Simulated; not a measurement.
Values are calculated unless marked as measured or tabulated.
Charge is removed step by step from the 6s1/2 level of the curium ion Cm+, starting from [Rn] 5f7 7s2. Code: a radial shooting solver on a logarithmic mesh with Libxc functionals. Model: Dirac Kohn-Sham, PBE, spin-unpolarised, spherical densities, point nucleus; open shells fill j = l - 1/2 first.

| removed (e) | E - E(0) (eV) | eigenvalue (eV) | E minus straight line (eV) |
|---|---|---|---|
| 0 | 0.000 | -63.305 | 0.000 |
| 0.125 | 8.009 | -64.834 | -0.689 |
| 0.25 | 16.209 | -66.384 | -1.186 |
| 0.375 | 24.605 | -67.952 | -1.489 |
| 0.5 | 33.198 | -69.538 | -1.594 |
| 0.625 | 41.990 | -71.141 | -1.499 |
| 0.75 | 50.984 | -72.760 | -1.203 |
| 0.875 | 60.181 | -74.395 | -0.704 |
| 1 | 69.584 | -76.045 | 0.000 |

Removing the whole electron costs 69.584 eV by Delta-SCF, against 63.305 eV from minus the eigenvalue at the starting occupation. Slater's transition state (half an electron removed) gives 69.538 eV. Integrating minus the eigenvalue over the occupation (Janak's theorem) gives 69.584 eV. The mean slope of the eigenvalue, de/dn, is 12.7 eV per electron.

Run times: 9 timed runs behind this took 0.24 to 0.26 s of wall time each (median 0.24 s), on one thread (processor not recorded).
